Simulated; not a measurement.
Stretching the Cd1–H2 bond in CdH2 (SMILES [CdH2]) (multiplicity 1 held, fragments rigid). Energies count from the point at 1.681 Å.
Geometry at that point (charge 0, multiplicity 1):
```csv
atom,x (Å),y (Å),z (Å)
Cd,0.0000,0.0000,0.0000
H,0.0000,0.0000,1.6812
H,0.0000,0.0000,-1.6812
```

R- and RO- levels are restricted; in cc, def2 and unpolarised 6-31G sets they are followed outwards from rest. U- levels take the lowest unrestricted solution at each point, which mixes spins at long bonds. Levels need not reach the same state.

Cores are frozen in the correlated methods.

Codes used: the program with Gaussian orbitals. Values without a source in brackets are computed. In def2 rows elements past Kr take small-core potentials, without spin–orbit coupling.

Problem. One of these levels gives 137.53 kcal/mol for the energy at R = 5.380 Å. Name it.
A) R-CCSD/def2-SVP
B) R-CCSD(T)/def2-SVP
C) R-HF/def2-SVP
D) U-CCSD/def2-SVP

Solution. C, R-HF/def2-SVP. The others give 78.54 (R-CCSD/def2-SVP), 70.37 (U-CCSD/def2-SVP), 59.53 (R-CCSD(T)/def2-SVP). At this length the closed-shell reference breaks down, so R-CCSD ends too high and the triples correction drags R-CCSD(T) well below U-CCSD: this is a failure of restricted coupled cluster, and neither value, nor the far higher R-HF one, is the bond's true energy.

Doubts at one or more of the structures used: a restricted determinant that unrestricted orbitals would lower (R-HF/def2-SVP, R-CCSD/def2-SVP, R-CCSD(T)/def2-SVP); other coupled-cluster roots lie near (R-CCSD/def2-SVP, R-CCSD(T)/def2-SVP); T1 above 0.05 (R-CCSD/def2-SVP, R-CCSD(T)/def2-SVP); a spin-contaminated determinant (U-CCSD/def2-SVP).
